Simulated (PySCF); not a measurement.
BaF$_{2}$, singlet, geometry from GFN2-xTB (such geometries of metal compounds can be far from the true shape) (core potentials on Ba).

Here is a job for PySCF.
```python
from pyscf import gto, scf, dft

mol = gto.M(
    atom='''
Ba    0.186502    0.201273    0.186544
F    -0.800480    0.585927   -1.667966
F    -0.359974   -1.838290    0.507245
''',
    basis='def2-svp',
    ecp={'Ba': 'def2-svp'},
    charge=0,
    spin=0,
    verbose=4,
)

mf = dft.RKS(mol)
mf.xc = 'camb3lyp'
mf.kernel()
```

### Question
What is the computed total energy (CAMB3LYP/def2-SVP run with PySCF)?

### Answer
-225.034692 Ha

### Question
Give the number of basis functions at the level CAMB3LYP/def2-SVP.

### Answer
51

### Question
Predict the HOMO energy from CAMB3LYP/def2-SVP.

### Answer
-9.44 eV

### Question
Give the dipole moment at the level CAMB3LYP/def2-SVP.

### Answer
7.62 D

### Question
What is the computed nuclear repulsion energy (CAMB3LYP/def2-SVP)?

### Answer
57.6409 Eh

### Question
What Mulliken (on the basis functions themselves) charges in atom order does CAMB3LYP/def2-SVP give?

### Answer
Ba1 1.09, F2 -0.54, F3 -0.54
